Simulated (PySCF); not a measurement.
Members of one family of related compounds. The calculation used TDDFT wB97X-D/def2-SVPD, vertical, gas phase, core orbitals frozen in the response (PySCF). Geometries: GFN2-xTB; one conformer of each isolated species. Triplets are in the Tamm–Dancoff approximation. 'Strongest' means the level of largest summed f among the lowest 8 singlets; it needn't be the same kind of state in each.

Question: Rank by computed energy of the strongest computed level, highest first.
A. `C(F)(F)O[C@H]1[C@@H](O[SiH3])O1`
B. `FC(F)O[C@@H]1O[C@@H]1C(F)F`
C. `N#C[C@@H]1O[C@@H]1OC(F)F`
D. `O=CO[C@@H]1O[C@@H]1OC(F)F`
E. `FC(F)O[C@@H]1O[C@@H]1F`

Answer: E (9.79 eV), B (9.57 eV), A (8.88 eV), C (8.54 eV), D (7.57 eV).

```json
{"SMILES": "FC(F)O[C@@H]1O[C@@H]1F", "strongest (eV)": "9.79", "T1 (eV)": "8.32", "LUMO (eV)": "2.16", "f (S1)": "0.015", "gap (eV)": "12.90", "S1 mainly": "H→L (91%)"}
{"SMILES": "FC(F)O[C@@H]1O[C@@H]1C(F)F", "strongest (eV)": "9.57", "T1 (eV)": "8.21", "LUMO (eV)": "2.23", "f (S1)": "0.006", "gap (eV)": "13.55", "S1 mainly": "H→L+1 (30%)"}
{"SMILES": "FC(F)O[C@@H]1O[C@@H]1O[SiH3]", "strongest (eV)": "8.88", "T1 (eV)": "7.28", "LUMO (eV)": "1.94", "f (S1)": "0.002", "gap (eV)": "12.02", "S1 mainly": "H→L (80%)"}
{"SMILES": "N#C[C@@H]1O[C@@H]1OC(F)F", "strongest (eV)": "8.54", "T1 (eV)": "6.04", "LUMO (eV)": "1.20", "f (S1)": "0.034", "gap (eV)": "12.21", "S1 mainly": "H→L (54%)"}
{"SMILES": "O=CO[C@@H]1O[C@@H]1OC(F)F", "strongest (eV)": "7.57", "T1 (eV)": "5.44", "LUMO (eV)": "1.11", "f (S1)": "0.002", "gap (eV)": "11.69", "S1 mainly": "H-1→L (90%)"}
```

H and L stand for HOMO and LUMO.

- `FC(F)O[C@@H]1O[C@@H]1F`: Löwdin shares by element: HOMO oxygen 46%, carbon 33% or more (atoms not listed hold the other 21%); LUMO carbon 39% or more, hydrogen 27% or more (atoms not listed hold the other 34%).
- `FC(F)O[C@@H]1O[C@@H]1C(F)F`: Löwdin shares by element: HOMO oxygen 60%, carbon 18% or more (atoms not listed hold the other 21%); LUMO carbon 28% or more, oxygen 16% or more, hydrogen 12% or more (atoms not listed hold the other 43%).
- `FC(F)O[C@@H]1O[C@@H]1O[SiH3]`: Löwdin shares by element: HOMO oxygen 43% or more, carbon 28% or more (atoms not listed hold the other 29%); LUMO silicon 45%, hydrogen 36% or more (atoms not listed hold the other 19%).
- `N#C[C@@H]1O[C@@H]1OC(F)F`: Löwdin shares by element: HOMO oxygen 38%, carbon 16% or more, nitrogen 16% (atoms not listed hold the other 31%); LUMO carbon 39% or more, nitrogen 27%, oxygen 15% or more (atoms not listed hold the other 18%).
- `O=CO[C@@H]1O[C@@H]1OC(F)F`: S1 has the pattern of n→π* at C=O.

Run times: 5 timed runs behind this (TDDFT wB97X-D/def2-SVPD; inputs of 11 to 15 atoms) took 76 s to 2.5 min of wall time each (median 80 s), on one thread of Arm Neoverse N1 or Arm Neoverse V1. The hosts were shared with other jobs.
